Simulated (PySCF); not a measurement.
## Computed properties of Sb(Me)2(TeH) (C2H7SbTe), SMILES [TeH][Sb]([CH3])[CH3]

Sb(Me)2(TeH) (C2H7SbTe), SMILES [CH3][Sb]([CH3])[TeH]. Geometry: PBE0-D3(BJ)/def2-SVP. The structure was generated by enumeration; whether it is a known compound was not checked. The def2 effective core potentials stand for the cores of Sb, Te; spin–orbit coupling is left out. The values are those of a single conformer. All values are computed for the isolated molecule unless a solvent is named; none is compared with measurement here.

**Structure.** The optimised structure has Cs symmetry. All 27 harmonic modes at PBE0-D3(BJ)/def2-SVP (PySCF) are real, so it is a minimum. With heavy atoms numbered as in [Sb:1]([CH3:2])([CH3:6])[TeH:10], the shortest bond between them is Sb1–C6 at 2.173 Å and the longest Sb1–Te10 at 2.779 Å.

**Vibrations.** The strongest infrared lines (harmonic, unscaled, degenerate partners summed) lie at 2146 cm⁻¹ (41 km/mol, H 99 %), 838 cm⁻¹ (30 km/mol, H 79 %, C 20 %), 783 cm⁻¹ (26 km/mol, H 83 %, C 16 %). The softest mode is at 63 cm⁻¹ and the zero-point energy is 49.8 kcal/mol.

**Electronic structure.** HF/def2-TZVP (PySCF) places the frontier levels at -8.43 and 1.48 eV, a gap of 9.91 eV, and gives a dipole moment of 1.92 D and a mean polarisability of 109.0 bohr³. PBE/def2-TZVP (PySCF) at the same geometry gives -5.20 and -1.99 eV, so its gap is 6.70 eV narrower. An orbital gap is neither the optical nor the fundamental gap.

**Excitations.** TDDFT-B3LYP/def2-SVPD (PySCF) has S1 at 3.43 eV (361 nm, f = 0.001, dark); the most intense of the 10 singlets computed lies at 4.52 eV (f = 0.12). T1 (TDA) is at 3.10 eV. TDDFT-PBE/def2-SVPD (PySCF) puts S1 at 3.29 eV. No vertical singlet excitation falls in the visible range (under 3.1 eV).
